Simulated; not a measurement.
Dynamic dipole polarisability and lines of the lawrencium ion Lr+, [Rn] 5f14 7s2. All-electron calculation, scalar-relativistic Kohn-Sham, LDA (Slater exchange, Perdew-Wang correlation), spin-unpolarised, spherical densities, finite nucleus; Fermi nuclear charge, rms radius of each element as measured or else 0.836 A^(1/3) + 0.57 fm. Program: a radial shooting solver on a logarithmic mesh with Libxc functionals. Time-dependent linear response with the Hartree and adiabatic LDA kernel, continuum included through the Sternheimer equations, no spin-orbit coupling, so fine structure and intercombination lines are absent. Lines are the poles of the dipole polarisability below minus the highest occupied eigenvalue, found on a grid refined at the orbital gaps; the lowest seven at most are given, and weak or close lines can be missed. The first line takes the name of the lowest orbital gap if no other gap lies below it; otherwise a line is named after a gap within 0.6 % of it, if that gap stands alone.

photon energy (eV),alpha (bohr^3)
0,45.87
0.578,46.21
1.349,47.76
2.120,50.87
2.892,56.30
3.663,65.79
4.434,84.12
5.205,129.8
5.976,405.9
6.747,-241.0
7.518,-78.74
8.289,-40.88
9.060,-22.68
9.831,27.56
10.602,-9.660

Lines (eV, oscillator strength): 6.285 (197.3 nm, 7s-7p), f = 2.03; 9.883 (125.5 nm, 7s-8p), f = 0.0589; 10.785 (115.0 nm, 7s-9p), f = 0.00839. Higher lines, where found, are left out when the end of the mesh affects them. Those listed give 84 % of the static polarisability (sum of f/w^2). Orbital energy gaps for comparison: 7s-7p 5.651 eV; 7s-8p 9.886 eV; 7s-9p 10.789 eV; 5f-6d 11.616 eV. At laser wavelengths: 1550 nm 46.52, 1064 nm 47.26, 780 nm 48.53, 532 nm 52.07, 355 nm 63.19, 266 nm 93.01 bohr^3.

The calculation behind this took 16 s of wall time on one thread (processor not recorded).
